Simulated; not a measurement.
Cf3+, 95 electrons, occupied as [Rn] 5f9. Calculated with a radial shooting solver on a logarithmic mesh with Libxc functionals: scalar-relativistic Kohn-Sham, PW91, spin-unpolarised, spherical densities, finite nucleus; Fermi nuclear charge, rms radius 5.84 fm (estimated from 0.836 A^(1/3) + 0.57 fm).

Unscreened Slater integrals over Kohn-Sham orbitals (eV). Empty in this configuration: 7s.

integral     value
F0(5f,5f)   22.068
F2(5f,5f)   10.929
F4(5f,5f)   7.1251
F6(5f,5f)   5.2273
F0(5f,6p)   17.371
F2(5f,6p)   7.6268
G2(5f,6p)   4.9322
G4(5f,6p)   3.6535
F0(5f,6s)   20.098
G3(5f,6s)   6.2434
F0(5f,5d)   25.684
F2(5f,5d)   12.261
F4(5f,5d)   7.9323
G1(5f,5d)   14.668
G3(5f,5d)   9.0756
G5(5f,5d)   6.4833
F0(5f,7s)   10.173
G3(5f,7s)  0.66363
F0(6p,6p)   15.334
F2(6p,6p)   8.4081
F0(6p,6s)   16.791
G1(6p,6s)   10.335
F0(6p,5d)   18.740
F2(6p,5d)   6.1502
G1(6p,5d)   1.7395
G3(6p,5d)   1.6733
F0(6p,7s)   9.7424
G1(6p,7s)   1.1439
F0(6s,6s)   18.996
F0(6s,5d)   22.375
G2(6s,5d)   3.8217
F0(6s,7s)   10.025
G0(6s,7s)  0.47576
F0(5d,5d)   31.687
F2(5d,5d)   16.760
F4(5d,5d)   11.438
F0(5d,7s)   10.490
G2(5d,7s)  0.42126
F0(7s,7s)   8.1384

Derived for the open shells (J is the average intra-shell exchange parameter used in DFT+U). 5f: F4/F2 = 0.652, F6/F2 = 0.478, J = (286 F2 + 195 F4 + 250 F6)/6435 = 0.9047 eV.

The run behind this took 0.2 s of wall time on one thread (processor not recorded).
